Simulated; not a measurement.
Reactions of C$_{2}$H$_{6}$S$_{2}$Si (`C[SiH2]C(=S)S`).

Gas-phase electronic energies from the program, PBE0-D4/def2-TZVP geometries. CCSD(T)/CBS is the MP2 limit (def2-TZVPP, def2-QZVPP) plus CCSD(T) − MP2 in def2-TZVPP, frozen cores. This one scheme is used for every species. Each species was taken in one conformer, which may not be the lowest.

**Question.** Order these by ΔE at CCSD(T)/CBS, lowest first. (An estimate is asked.)
A. `C[SiH2]C(=S)S` + `BN[SiH](C)C` → `BN([SiH2]C)[SiH](C)C` + `S=CS`
B. `C[SiH2]C(=S)S` + H–F → `C[SiH2]F` + `S=CS`
C. `C[SiH2]C(=S)S` + PH₃ → `C[SiH2]P` + `S=CS`
D. `C[SiH2]C(=S)S` + `FCS` → `C[SiH2]SCF` + `S=CS`

**Answer.** B (-124.6 kJ/mol), D (-50.5 kJ/mol), A (-39.7 kJ/mol), C (-10.0 kJ/mol).

Largest T1 diagnostic: 0.018, for `S=CS`.

Wall-clock times of runs on species here: PBE0-D4/def2-TZVP vibrational analysis (7 runs), 1.2 s to 3.4 min each. They ran on 2 to 4 threads of various AMD EPYC and Arm Neoverse processors (where recorded). Some shared hosts; development build.
